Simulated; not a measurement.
Reactions of CH3BN2, SMILES `NB1C=N1`.

Gas-phase electronic energies from the program, PBE0-D4/def2-TZVP geometries. CBS: MP2 limit from def2 TZ/QZ plus the TZ coupled-cluster correction, frozen cores. This one scheme is used for every species, atoms too. No spin–orbit coupling; open shells (•) take unrestricted orbitals. Spin–orbit coupling would lower the free atoms: a little for B, C. One conformer a species, not always the lowest.

**Question.** Order these by ΔE at CCSD(T)/CBS, lowest first. (Estimate.)
A. `NB1C=N1` + CH₃NH₂ → `NCB1C=N1` + NH₃
B. `NB1C=N1` → B• + C• + 3 H• + 2 N•
C. `NB1C=N1` + H₂ → `B1C=N1` + NH₃

**Answer.** C (+0.72 eV), A (+0.95 eV), B (+29.61 eV).

Largest T1 diagnostic: 0.014, for B•.

Wall-clock times of runs on species here: PBE0-D4/def2-TZVP vibrational analysis (6 runs), 0.15 s to 5.9 min each. They ran on 2 threads of various AMD EPYC, Arm Neoverse and Intel Xeon processors (where recorded). Some shared hosts; development build.
